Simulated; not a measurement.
Q: These are the eigenvalues of the occupied orbitals of an atom or ion with whole-number occupations (eV). Method: Dirac Kohn-Sham, PBE, spin-unpolarised, spherical densities, finite nucleus; Fermi nuclear charge, rms radius of each element as measured or else 0.836 A^(1/3) + 0.57 fm; computed with a radial shooting solver on a logarithmic mesh with Libxc functionals.

| orbital | eigenvalue |
|---|---|
| 1s1/2 | -101141.1 |
| 2s1/2 | -18518.36 |
| 2p1/2 | -17836.99 |
| 2p3/2 | -14928.21 |
| 3s1/2 | -4597.279 |
| 3p1/2 | -4285.386 |
| 3p3/2 | -3625.377 |
| 3d3/2 | -3116.895 |
| 3d5/2 | -2979.337 |
| 4s1/2 | -1142.214 |
| 4p1/2 | -1003.695 |
| 4p3/2 | -836.7231 |
| 4d3/2 | -612.0521 |
| 4d5/2 | -580.9768 |
| 4f5/2 | -287.2984 |
| 4f7/2 | -279.6758 |
| 5s1/2 | -260.2182 |
| 5p1/2 | -209.2671 |
| 5p3/2 | -173.4348 |
| 5d3/2 | -99.5993 |
| 5d5/2 | -94.5782 |
| 6s1/2 | -65.1653 |
| 6p1/2 | -51.1839 |
| 6p3/2 | -45.2586 |

Which element is it, and in what charge state? The configuration may be excited. Open shells, if any, fill j = l - 1/2 first.

A: Z = 87, francium, charge +4: Fr4+ in [Hg] 6p3. The list shows which subshells hold electrons but not how many an open one holds; the 1s level, -3716.9 hartree, gives Z - s = 86.2 by -(Z - s)^2/2, which with screening and relativity narrows Z to a few neighbours, and the depths of the outer levels then fix element, charge and occupations together.

The run behind this took 0.24 s on one thread (processor not recorded).
